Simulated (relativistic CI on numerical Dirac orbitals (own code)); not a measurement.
Calculated at this level of theory: Dirac-Coulomb-Breit CI, orbitals from a KLI potential per configuration, model QED (radiative potential, 1s self-energy scaled to tabulated hydrogen-like ionisation energies), unscaled Slater integrals (own radial code, finite nucleus).

The strongest absorption lines from the ground level of an ion, among the configurations computed and to levels below about 21400 eV (vacuum wavelength in Å, gf): 0.7527 (0.64), 0.8258 (1.3), 0.8262 (1.5), 0.8263 (0.66), 0.8516 (0.6), 0.9880 (1.6), 0.9916 (2.1), 0.9917 (2.7).

Problem. Which ion is it?
A. Bk88+
B. At78+
C. At76+
D. Au70+

Solution. C. At76+ has 9 electrons and the ground level 2s2 2p5 2P°_3/2; the strongest line goes to 2s2 2p4 3d 2D_5/2. The pattern of lines fixes the number of electrons, and along that sequence the line energies rise steadily with the charge (about as its square where n changes within one kind of shell, about linearly where n is kept but much faster in heavy ions where fine structure, which grows about as Z⁴, sets the gap, and irregularly where shells cross), which fixes Z. Configurations outside the model, such as inner-shell arrays, can give stronger lines. At this charge energies of transitions that change n are usually good to better than 1 %, and those within a shell (Δn = 0) to a few per cent.

LS names give the leading component of a level, which can be under half, so a name can repeat, a term be missing and a line seem to break the LS rules.

The run behind this needed 0.67 s (wall time) on one thread (processor not recorded).
